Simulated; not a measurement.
Consider the formal exchange of groups at a B–N bond: `CBNBN` + `C1[SiH2][SiH2]1` → `CB[SiH]1C[SiH2]1` + `NBN`.

Program: an electronic-structure code. Geometries: PBE0-D4/def2-TZVP. ΔE: electronic, gas phase. CCSD(T)/CBS adds triple-zeta CCSD(T) − MP2 to the extrapolated MP2 energy (def2 sets, frozen cores). DFT in def2-TZVPP. One conformer a species, not always the lowest.

| level | ΔE (kcal/mol) |
| --- | --- |
| B2PLYP | 23.9 |
| r2SCAN | 19.9 |
| SCS-MP2/def2-TZVPP | 23.5 |
| CCSD(T)/def2-TZVPP | 22.2 |

Question: What does CCSD(T)/CBS give? (Estimate.)

Answer: the program gave: +21.7 kcal/mol. The listed levels differ from it by 2.2, -1.8, 1.8, 0.5 kcal/mol.

Largest T1 diagnostic among the species: 0.013.

The D4 term adds −1.8 kcal/mol with B3LYP and −0.9 kcal/mol with PBE0; it sums over pairs of atoms, weighted by their polarisabilities, and B3LYP, whose exchange is more repulsive, gets the larger term. In def2-TZVPP, CCSD(T) changes the Hartree–Fock value by −15.9 kcal/mol (the triples alone add −2.7 kcal/mol) and MP2 changes it by −17.8 kcal/mol.

B3LYP here is the variant with VWN-RPA as its local correlation; programs differ in this.

CCSD(T)/CBS has its own doubt, a few kJ/mol and more with outer-core shells, so smaller differences from it don't rank the levels.

Wall times of runs on species here (8 to 14 atoms): PBE0-D4/def2-TZVPP single point (4 runs), 2.4 to 4.3 s each; CCSD(T)/def2-TZVPP single point (4 runs), 27 s to 14 min each. They ran on 2 to 4 threads of AMD EPYC 7B13 or Arm Neoverse V1 (where recorded). Some hosts were shared with other jobs. The program was a development build.
